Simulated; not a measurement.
An input meant for Al(OH)3 (AlO3H3) (charge 0, singlet).

```yaml
crystal:
  periodic: [false, false, false]
  atoms:
    - {symbol: Al, position_ang: [-0.000283, -0.000075, 0.000378]}
    - {symbol: O, position_ang: [1.610733, 0.312322, 0.471476]}
    - {symbol: H, position_ang: [2.280372, -0.382895, 0.412165]}
    - {symbol: O, position_ang: [-1.175367, 1.233948, 0.107672]}
    - {symbol: H, position_ang: [-0.933173, 2.111103, 0.435153]}
    - {symbol: O, position_ang: [-0.435691, -1.545880, -0.579117]}
    - {symbol: H, position_ang: [-1.346581, -1.728524, -0.847726]}
basis:
  gaussian: {orbitals: def2-SVP}
hamiltonian: {xc: {name: CCSD(T)}, dispersion: d3bj, pseudopotentials: {relativity: scalar}}
scf: {omitted_lower_state_checks: [starts]}
```

```sh
$ dft run in.yaml --threads 4 --pin off --events-out ev --progress --plain --max-ram 3916MiB
```

Output, abridged:

```
Error: YAML parse error: error: line 13 column 19: hamiltonian.xc: no functional is named "CCSD(T)"; the names, which are not case-sensitive, are SVWN5, SPW92, PBE, PBE0, PBEsol, revPBE, revPBE0, RPBE, rPW86-PBE, HSE06, wPBEh, LC-wPBE, HISS, HF, BLYP, B3LYP, B3LYP5, BHLYP, CAM-B3LYP, r2SCAN, r2SCANh, r2SCAN0, r2SCAN50, B97, wB97, wB97X, wB97X-V, B97M-V, wB97M-V, B2PLYP, B2GP-PLYP, PBE0-DH, PBE-QIDH
11 | basis:
12 |   gaussian: {orbitals: def2-SVP}
13 | hamiltonian: {xc: {name: CCSD(T)}, dispersion: d3bj, pseudopotentials: {relativity:…
14 | scf: {omitted_lower_state_checks: [starts]}
```

In this input the method's name isn't one that the program takes here. The input was rejected before any iteration.

Run time: the calculation behind this (7 atoms in its input) lasted 0.05 s of wall time on 4 threads of Arm Neoverse V2. The host was shared, and the program was a development build.
